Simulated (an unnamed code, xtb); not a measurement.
## Two isomers of C4H6FN2+

Structure X is `FCc1c[nH]c[nH+]1`, a singlet and structure Y is `Cc1[nH]cc(F)[nH+]1`, a singlet. Both are isolated ions in the gas phase, relaxed with PBE0-D3(BJ)/def2-SVP; the shapes shown needn't be the lowest conformers.

X (Å):

```yaml
atoms:
  - { symbol: C, position_ang: [-0.5952, -1.9251, -0.3405] }
  - { symbol: C, position_ang: [-0.4836, -0.5196, 0.1660] }
  - { symbol: C, position_ang: [-0.7136, 0.0827, 1.3729] }
  - { symbol: C, position_ang: [-0.0358, 1.6437, -0.0499] }
  - { symbol: F, position_ang: [-0.2116, -1.9180, -1.6505] }
  - { symbol: N, position_ang: [-0.4265, 1.4166, 1.2003] }
  - { symbol: N, position_ang: [-0.0677, 0.4754, -0.6838] }
  - { symbol: H, position_ang: [0.0606, -2.5996, 0.2338] }
  - { symbol: H, position_ang: [-1.6337, -2.2864, -0.2615] }
  - { symbol: H, position_ang: [-1.0522, -0.3232, 2.3227] }
  - { symbol: H, position_ang: [-0.4997, 2.1321, 1.9199] }
  - { symbol: H, position_ang: [0.2552, 2.6032, -0.4736] }
  - { symbol: H, position_ang: [0.1761, 0.3041, -1.6589] }
```

Y (Å):

```yaml
atoms:
  - { symbol: C, position_ang: [0.1560, -1.8980, 0.3475] }
  - { symbol: C, position_ang: [-0.2793, -0.4937, 0.2109] }
  - { symbol: C, position_ang: [-1.4631, 1.4043, 0.3945] }
  - { symbol: C, position_ang: [-0.3454, 1.6579, -0.3370] }
  - { symbol: F, position_ang: [0.0863, 2.7403, -0.8898] }
  - { symbol: N, position_ang: [-1.3810, 0.0629, 0.7119] }
  - { symbol: N, position_ang: [0.3679, 0.4872, -0.4405] }
  - { symbol: H, position_ang: [0.3247, -2.3518, -0.6408] }
  - { symbol: H, position_ang: [-0.6073, -2.4867, 0.8716] }
  - { symbol: H, position_ang: [1.0945, -1.9603, 0.9204] }
  - { symbol: H, position_ang: [-2.0716, -0.4438, 1.2595] }
  - { symbol: H, position_ang: [-2.2800, 2.0517, 0.7000] }
  - { symbol: H, position_ang: [1.2511, 0.3848, -0.9361] }
```

Problem. Estimate which is lower in electronic energy at CCSD(T)/def2-SVP + ΔMP2/def2-TZVPP, and by roughly how much.

Solution. Too close to call at this level: CCSD(T)/def2-SVP + ΔMP2/def2-TZVPP gives E(Y) − E(X) = +1.51 kJ/mol.

Level by level:

```tsv
level	geometry	E(Y) − E(X) (kJ/mol)	departure from the last row (kJ/mol)	job, with rough time for the two
GFN2-xTB	GFN2-xTB	−13.40	−14.91	optimisation
HF/STO-3G	GFN2-xTB	−47.28	−48.79	single point, 0.7 s
r2SCAN-D4/def2-SVP	GFN2-xTB	−14.86	−16.37	single point, 5.6 s
PBE0-D3(BJ)/def2-SVP	PBE0-D3(BJ)/def2-SVP	−13.18	−14.68	optimisation, 2.4 min
HF/def2-SVP	PBE0-D3(BJ)/def2-SVP	+0.55	−0.96	part of the CCSD(T) run
MP2/def2-SVP	PBE0-D3(BJ)/def2-SVP	−2.24	−3.75	part of the CCSD(T) run
CCSD(T)/def2-SVP	PBE0-D3(BJ)/def2-SVP	−2.49	−4.00	single point
CCSD(T)/def2-SVP + ΔMP2/def2-TZVPP	PBE0-D3(BJ)/def2-SVP	+1.51		single point, 81 s
```

As drawn, both hold the same kinds of bond in the same numbers. Structure X has 0 methyl groups, Y 1.

The largest departure from CCSD(T)/def2-SVP + ΔMP2/def2-TZVPP is that of HF/STO-3G, 48.79 kJ/mol. The last row adds to CCSD(T) the change of the MP2 difference between the two basis sets, here +4.00 kJ/mol.

With thermal terms from frequencies at re-optimised GFN2-xTB minima (ideal gas, soft modes damped towards free rotors, one conformer each, 298.15 K, 1 atm): the zero-point term adds −1.32 kJ/mol; ΔH is +1.27 and ΔG −0.27 kJ/mol.

The correlated steps freeze 7 core orbitals. Codes used: unnamed code, xtb 6.7.1; the last row on 2 threads of Intel(R) Xeon(R) Processor @ 2.70GHz on a shared host.
